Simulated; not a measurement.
Saddle point of CH7NOSn, closed shell (CH₇NOSn ([CH3][O][SnH2][NH2]) → SnNH₃ ([NH][SnH2]) + CH₄O ([CH3][OH]) (still joined by a long Sn–O bond); bonds formed: O2–H5; bonds broken: N4–H5; bonds weakened to dative contacts: Sn1–O2), PBE0-D4/def2-TZVP structure:

```csv
atom,x (Å),y (Å),z (Å)
Sn1,-0.3441,-0.3245,1.5624
O2,0.0155,0.7006,-0.3962
C3,-0.3566,0.2228,-1.6798
N4,1.5559,-0.4912,1.1835
H5,0.9653,0.3522,-0.0577
H6,-1.4182,-1.5119,0.9602
H7,-1.1762,0.7540,2.6053
H8,-0.2573,-0.8652,-1.7481
H9,0.2745,0.6888,-2.4397
H10,-1.3942,0.4993,-1.8682
H11,2.1354,-0.0248,1.8786
```

Energies are electronic, without zero-point energy. Barriers and step energies count from the start structure reached by relaxing down the imaginary mode; all methods use the PBE0-D4 structures, on which another method's saddle can fall below an end. Basis: def2-TZVPP, with def2-QZVPP for the basis limit; cores frozen in the correlated methods. Filled d shells of the heavier atoms are correlated. Core potentials replace the inner electrons of the atoms past krypton. The def2 sets are not built for correlating such inner shells, so the correlated values are less sure here. B3LYP uses VWN-RPA correlation. Extrapolation: Hartree–Fock as exp(−7.88 √X), correlation as X^−2.97.

```json
{"method": "SPW92", "barrier (eV)": "?", "step energy (eV)": "1.822"}
{"method": "PBE-D4", "barrier (eV)": "1.852", "step energy (eV)": "1.832"}
{"method": "BLYP-D4", "barrier (eV)": "1.887", "step energy (eV)": "1.818"}
{"method": "r2SCAN-D4", "barrier (eV)": "?", "step energy (eV)": "2.015"}
{"method": "B97M-V", "barrier (eV)": "2.153", "step energy (eV)": "2.070"}
{"method": "PBE0-D4", "barrier (eV)": "2.097", "step energy (eV)": "2.075"}
{"method": "B3LYP-D4", "barrier (eV)": "2.087", "step energy (eV)": "2.024"}
{"method": "r2SCAN0-D4", "barrier (eV)": "2.192", "step energy (eV)": "2.172"}
{"method": "BHLYP-D4", "barrier (eV)": "2.361", "step energy (eV)": "2.291"}
{"method": "CAM-B3LYP-D4", "barrier (eV)": "2.213", "step energy (eV)": "2.177"}
{"method": "wB97X-V", "barrier (eV)": "2.273", "step energy (eV)": "2.239"}
{"method": "wB97M-V", "barrier (eV)": "2.197", "step energy (eV)": "2.148"}
{"method": "B2PLYP", "barrier (eV)": "?", "step energy (eV)": "2.027"}
{"method": "PBE-QIDH", "barrier (eV)": "2.202", "step energy (eV)": "2.171"}
{"method": "RPA on PBE", "barrier (eV)": "2.079", "step energy (eV)": "1.999"}
{"method": "HF", "barrier (eV)": "2.760", "step energy (eV)": "2.604"}
{"method": "MP2", "barrier (eV)": "2.087", "step energy (eV)": "2.045"}
{"method": "CCSD", "barrier (eV)": "2.268", "step energy (eV)": "2.192"}
{"method": "CCSD(T)", "barrier (eV)": "2.137", "step energy (eV)": "2.069"}
```

**Question.** Fill in the withheld barriers. (Judge from chemistry; the value comes from the calculation.)

**Answer.** The calculation gives: r2SCAN-D4 2.032; B2PLYP 2.100; SPW92 1.739 eV. Each is the energy of the saddle less that of the start structure, by the same method.

For comparison, the barrier by CCSD(T) at an estimated basis limit (MP2 extrapolated from triple and quadruple zeta, plus CCSD(T) − MP2 in triple zeta) is 2.111 eV.

No T1 diagnostic of these runs exceeds 0.020.

Labels in which every atom is bracketed show which atoms are joined, not bond orders.

For scale, one of the runs: CCSD(T)/def2-TZVPP, 241 basis functions, launched by `dft run in.yaml --threads 8 --pin off --events-out ev --progress --plain --max-ram 19148MiB`. Hardware: 8 CPU threads of an Intel Xeon Platinum 8488C, shared host. Wall time 54 s; peak host memory 5.4 GiB.
